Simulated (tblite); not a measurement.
A tight-binding relaxation on `CC#C[Si@H](CF)CBr`.

Computed with GFN2-xTB geometry optimisation, gas phase (tblite 0.8.0). Start geometry: from a force field or distance geometry. A driver script takes a list of jobs; this job's settings line and coordinates (Å) are shown.

Command:
```bash
OMP_NUM_THREADS=1 python probes_run.py task.json out
```

Input:
```
{"job": {"kind": "relax", "xc": "GFN2-xTB", "basis": "xTB"}, "charge": 0, "multiplicity": 1}
C      3.471700    -0.185600    -0.130900
C      1.994700    -0.045800    -0.204400
C      0.807500     0.043900    -0.227900
Si    -1.032500     0.178400    -0.276300
C     -1.606200     1.497400     0.913600
F     -2.957000     1.652700     0.773700
C     -1.824100    -1.430300     0.239700
Br    -3.315600    -1.184700     1.434000
H      3.764400    -1.234300    -0.373000
H      3.769400    -0.036900     0.927500
H      3.939000     0.514200    -0.825900
H     -1.401600     0.577600    -1.618700
H     -1.321800     1.257600     1.958900
H     -1.095700     2.441800     0.586600
H     -1.053500    -2.077000     0.736400
H     -2.146300    -1.960000    -0.657400
```

Output:
```
step      E/eV     max force
  0    -686.59044    2.948
  1    -686.60784    5.278
  2    -686.76909    0.645
  3    -686.80496    0.625
  4    -686.85178    0.710
  5    -686.86863    0.349
  6    -686.88456    0.295
  7    -686.89335    0.260
  8    -686.89896    0.157
  9    -686.90349    0.170
... (142 lines left out)
152    -687.08277    0.028
153    -687.08298    0.028
154    -687.08323    0.027
155    -687.08339    0.021
156    -687.08348    0.024
157    -687.08353    0.016
158    -687.08358    0.018
159    -687.08362    0.014
160    -687.08366    0.012
161    -687.08368    0.009
```

«max force» is the largest atomic force in eV/Å.

Q: From which step on does the largest force stay under 0.1 eV/Å, and how much energy is left to gain from there?

A: From step 146 (0.049 eV/Å), 1.9 meV above the end.

In short: energy lowered by 11.4 kcal/mol over 161 steps; largest atomic force 0.009 eV/Å at the end.

Q: Where do the atoms end?

A: 0.921 Å rms from the input after alignment:
```
atom  x, y, z in Å
C1     3.4044   -0.0487   -0.4147
C2     1.9650   -0.0122   -0.3430
C3     0.7602    0.0024   -0.2798
Si4   -1.0759    0.0967   -0.2096
C5    -1.6197    1.4878    0.9973
F6    -1.1888    2.7135    0.5304
C7    -1.6671   -1.5616    0.5457
Br8   -3.6169   -1.5683    0.7002
H9     3.7356   -1.0358   -0.7358
H10    3.8319    0.1688    0.5634
H11    3.7563    0.6953   -1.1285
H12   -1.7004    0.2893   -1.5200
H13   -2.7067    1.5616    1.0925
H14   -1.1904    1.3736    1.9975
H15   -1.2838   -1.7459    1.5461
H16   -1.4113   -2.4076   -0.0855
```

Q: How long does this job take on Arm Neoverse V1, one thread, no GPU, on a shared host?

A: About 1.4 s.
Labels such as C1 count atoms from 1, the log's own numbers from 0.
